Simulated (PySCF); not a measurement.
**Relaxation of singlet ThO₂**

Method: PBE in PySCF with Th Stuttgart RSC 1997 with ECP60, O def2-TZVP; scalar-relativistic core potentials, no spin–orbit coupling; density-fitted integrals. A (50,194) grid was used.

A start displaced from a saddle point along its imaginary mode, of C2v symmetry, held to at least that symmetry:

```xyz
3
charge 0 multiplicity 1, angstrom
Th    0.0000   -0.0345    0.0000
O     0.0000    0.2500    1.8990
O     0.0000    0.2500   -1.8990
```

Optimiser trace:
| step | E − E(last) (kJ/mol) | largest gradient (Eh/bohr) |
| --- | --- | --- |
| 0 | 31.99 | 0.01337 |
| 1 | 28.38 | 0.00861 |
| 2 | 17.13 | 0.01556 |
| 3 | 4.92 | 0.00730 |
| 4 | 3.08 | 0.01362 |
| 5 | 1.62 | 0.01104 |
| 6 | 0.03 | 0.00110 |
| 7 | 0.01 | 0.00096 |
| 8 | 0.00 | 0.00005 |

It ends at C2v with Th–O 1.902 Å (×2); O–Th–O 117.6° (after a last refinement on a finer grid). A frequency run shows a minimum.

Final geometry:
```xyz
3
charge 0 multiplicity 1, angstrom
Th    0.0000   -0.1236    0.0000
O     0.0000    0.8613    1.6273
O     0.0000    0.8613   -1.6273
```

Stability towards spin polarisation was not tested. With an element this heavy the missing spin–orbit coupling can shift these numbers.

Of two timed runs behind this (inputs of 3 atoms), the shorter took 47 s of wall time and the longer 54 s, on 4 threads of Arm Neoverse V2. The hosts were shared with other jobs.
